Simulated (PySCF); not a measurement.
The PySCF input:
```python
from pyscf import gto, scf, dft
from pyscf.geomopt import geometric_solver
from pyscf.hessian import thermo

mol = gto.M(
    atom='''
B    -1.21715190   -0.07703591   -0.39574845
H    -1.84918506   -0.30911030    0.59143024
H    -1.70565004    0.96951200   -0.74757490
H    -1.16860223   -0.67140650   -1.43122550
O     1.17448412    0.33421535    0.33532586
C     0.23555398   -0.37958974    0.14725092
''',
    basis='6-31g*',
    spin=2,
    verbose=3,
)

def method(m):
    mf = dft.UKS(m)
    mf.xc = 'pbe'
    return mf

conv, mol_eq = geometric_solver.kernel(method(mol), maxsteps=100, convergence_set='GAU_TIGHT')
print('optimisation converged:', conv)
print(mol_eq.tostring(format='xyz'))
mf = method(mol_eq)
mf.kernel()
hess = mf.Hessian().kernel()
freq = thermo.harmonic_analysis(mf.mol, hess)
print('frequencies / cm-1', freq['freq_wavenumber'].round(1))
th = thermo.thermo(mf, freq['freq_au'], 298.15, 101325)
thermo.dump_thermo(mf.mol, th)
```

Question: What zero-point energy does PBE/6-31G*, optimisation and frequencies (PySCF) give?

Answer: 18.9 kcal/mol

Question: Predict the total energy at the end of the optimisation from PBE/6-31G*, optimisation and frequencies.

Answer: -139.6456 Eh

Question: What nuclear repulsion energy does PBE/6-31G*, optimisation and frequencies give?

Answer: 54.4678 Eh

Question: What is the computed Mulliken (on the basis functions themselves) charges in atom order (PBE/6-31G*, optimisation and frequencies)?

Answer: B1 -0.32, H2 0.10, H3 0.13, H4 0.10, O5 -0.25, C6 0.23

Question: What HOMO energy does PBE/6-31G*, optimisation and frequencies give?

Answer: -3.99 eV

Question: Estimate the harmonic frequencies (imaginary ones negative) that PBE/6-31G*, optimisation and frequencies returns for this input.

Answer: 207, 266, 393, 580, 751, 919, 928, 929, 1654, 1888, 2309, 2429 cm⁻¹

These values belong to the state on which the SCF converged, which isn't shown to be the lowest.

Question: Roughly what does it cost on one core?

Answer: around 100 core-seconds (rough).
